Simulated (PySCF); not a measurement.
Identify the unknown among the candidates.

All candidates are C3H10OSSi2.

* Dipole: 1.80 D [PBE0/pcSseg-1]
* 13C NMR: chemical shifts (computed TMS as zero) by class: 155.9 (1 C), 120.1 (1 C), 18.9 (1 C) ppm [GIAO PBE0/pcSseg-1]
* Rotational structure: rotational constants A, B, C: 2.200, 0.845, 0.687 GHz [GFN2-xTB]
* NMR, other nuclei: isotropic shieldings of nuclei other than C and H, by class: 322 (1 O), 380 (1 Si), 391 (1 Si), 464 (1 S) ppm [GIAO PBE0/pcSseg-1]
* 1H NMR: chemical shifts (computed TMS as zero) by class: 5.69 (1 H), 5.36 (1 H), 5.19 (3 H), 5.18 (2 H), 2.27 (3 H) ppm [GIAO PBE0/pcSseg-1]

Electronic properties: PySCF, gas phase, density fitting. Levels stand in brackets. Isolated species at its GFN2-xTB geometry (one conformer only). GFN2-xTB frequencies show an imaginary mode (24i cm⁻¹), so this geometry is no minimum at that level. NMR classes are plain means over equivalent atoms (diastereotopic ones count apart unless rotation or inversion swaps them), as if these changed places fast.

**Question.** Which candidate is it?
A. `C=COC[SiH2]S[SiH3]`
B. `C=C([SiH2]O[SiH3])SC`
C. `OC/C=C\[SiH2]S[SiH3]`

**Answer.** B. It is `C=C([SiH2]O[SiH3])SC`. Numbering: `[CH2:1]=[C:2]([SiH2:3][O:4][SiH3:5])[S:6][CH3:7]`. Its formula, C3H10OSSi2, gives 1 degree of unsaturation: 0 rings and 1 π bond in the structure found. 3 carbons fall into 3 classes; from least to most shielded: fully substituted alkene carbon [C2] (155.9 ppm), terminal =CH2 carbon [C1] (120.1 ppm), S-methyl carbon [C7] (18.9 ppm). Hydrogen classes from least to most shielded: 1 H on a terminal =CH2 carbon, C1 (5.69 ppm), 1 H on a terminal =CH2 carbon, C1 (5.36 ppm), 3 H on an oxygen-bound silicon, Si5 (5.19 ppm), 2 H on an oxygen-bound silicon, Si3 (5.18 ppm), 3 H on an S-methyl carbon, C7 (2.27 ppm). The other shieldings belong to: 322 ppm, siloxane oxygen [O4]; 380 ppm, oxygen-bound silicon [Si3]; 391 ppm, oxygen-bound silicon [Si5]; 464 ppm, sulfide sulfur [S6]. The optimised geometry has point group C1 and is an asymmetric top.

The others, at the same levels:
- `OC/C=C\[SiH2]S[SiH3]` fails: its computed 13C shifts are 165.4 (1 C), 128.8 (1 C), 66.7 (1 C) ppm, 1H shifts are 7.40 (1 H), 6.21 (1 H), 5.08 (2 H), 4.66 (3 H), 4.41 (2 H), 1.51 (1 H) ppm and rotational constant A is 2.499 GHz (against 2.200 GHz).
- `C=COC[SiH2]S[SiH3]` fails: its computed 13C shifts are 159.7 (1 C), 89.3 (1 C), 59.1 (1 C) ppm, 1H shifts are 6.78 (1 H), 4.97 (2 H), 4.68 (3 H), 4.35 (1 H), 4.30 (1 H), 3.50 (2 H) ppm and rotational constant A is 2.099 GHz (against 2.200 GHz).

Each candidate is one conformer, not necessarily the lowest. The conformers computed, where there is a choice (atom-mapped SMILES and torsion angles):
- `[CH2:1]=[C:2]([SiH2:3][O:4][SiH3:5])[S:6][CH3:7]`: C1–C2–Si3–O4 -116°, C2–Si3–O4–Si5 -39°, C1–C2–S6–C7 2°
- `[OH:1][CH2:2]/[CH:3]=[CH:4]\[SiH2:5][S:6][SiH3:7]`: O1–C2–C3–C4 -99°, C3–C4–Si5–S6 59°, C4–Si5–S6–Si7 175°, H–O1–C2–C3 67°
- `[CH2:1]=[CH:2][O:3][CH2:4][SiH2:5][S:6][SiH3:7]`: C1–C2–O3–C4 0°, C2–O3–C4–Si5 179°, O3–C4–Si5–S6 59°, C4–Si5–S6–Si7 -41°

Timing: 5 timed runs behind this (inputs of 17 atoms) needed 47 s to 2.1 min of wall time each (median 57 s), on one thread of Arm Neoverse N1 or Arm Neoverse V1. The hosts were shared with other jobs, which can slow a run.
